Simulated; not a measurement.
One start relaxed at several levels (unnamed code in def2-TZVP; correlated levels with the program's default frozen cores; the program runs unrestricted): [CH3Si]+, multiplicity 3.

```xyz
5

C     -0.7352     0.0706    -0.0098
Si     0.9661    -0.1012     0.0062
H     -1.4262    -0.7734     0.0240
H     -1.1949     1.0776    -0.0321
H      2.3901    -0.2737     0.0117
```
Charge +1, spin multiplicity 3.

MP2 started from a stationary point reached with r2SCANh/def2-TZVP; CCSD(T) started from a stationary point reached with r2SCANh/def2-TZVP. Bonds are judged by distance (1.2 times the sum of covalent radii, 1.32 for bridging hydrogen, 1.5 where pieces are held stiffly; atoms across a flat four-ring of two O, N, S or halogen bridges, and doubly bridged s-block atoms, are not joined).

The multiplicity alone is fixed; the levels may sit in different spatial states.

```json
[
 {"level": "r2SCANh", "first stationary point": "minimum", "lowering from it (kcal/mol)": "0.0", "final structure": "same bonds, trigonal planar", "point group": "Cs", "C–Si bonds (Å)": "1.801", "C–H bonds (Å)": "1.085 to 1.089", "Si–H bonds (Å)": "1.486", "lowest mode (cm⁻¹)": "496", "rough cost (core-s, shared machine)": "60"},
 {"level": "CAM-B3LYP", "first stationary point": "minimum", "lowering from it (kcal/mol)": "0.0", "final structure": "same bonds, trigonal planar", "point group": "Cs", "C–Si bonds (Å)": "1.796", "C–H bonds (Å)": "1.085 to 1.089", "Si–H bonds (Å)": "1.485", "lowest mode (cm⁻¹)": "501", "rough cost (core-s, shared machine)": "40"},
 {"level": "MP2", "first stationary point": "minimum", "lowering from it (kcal/mol)": "0.0", "final structure": "same bonds, trigonal planar", "point group": "Cs", "C–Si bonds (Å)": "1.800", "C–H bonds (Å)": "1.085 to 1.088", "Si–H bonds (Å)": "1.477", "lowest mode (cm⁻¹)": "525", "rough cost (core-s, shared machine)": "50 (from a pre-relaxed start)"},
 {"level": "CCSD(T)", "first stationary point": "minimum", "lowering from it (kcal/mol)": "0.0", "final structure": "same bonds, trigonal planar", "point group": "Cs", "C–Si bonds (Å)": "(withheld)", "C–H bonds (Å)": "(withheld)", "Si–H bonds (Å)": "1.485", "lowest mode (cm⁻¹)": "(withheld)", "rough cost (core-s, shared machine)": "600 (from a pre-relaxed start)"}
]
```

Task: Estimate the withheld CCSD(T) entries.

Result: 
- CCSD(T), C–Si bonds (Å): 1.809
- CCSD(T), C–H bonds (Å): 1.089 to 1.092
- CCSD(T), lowest mode (cm⁻¹): 509

r2SCANh: At this level the state lies 4.26 kcal/mol above the end found at multiplicity 1, a state with doubts of its own.
r2SCANh: At the end point <S²> = 2.01.
CAM-B3LYP: At this level the state lies 6.30 kcal/mol above the end found at multiplicity 1, a state with doubts of its own.
CAM-B3LYP: At the end point <S²> = 2.00.
MP2: At this level the state lies 8.83 kcal/mol above the end found at multiplicity 1.
MP2, CCSD(T): At the end point <S²> of the reference = 2.01.
CCSD(T): At this level the state lies 12.8 kcal/mol above the end found at multiplicity 1.
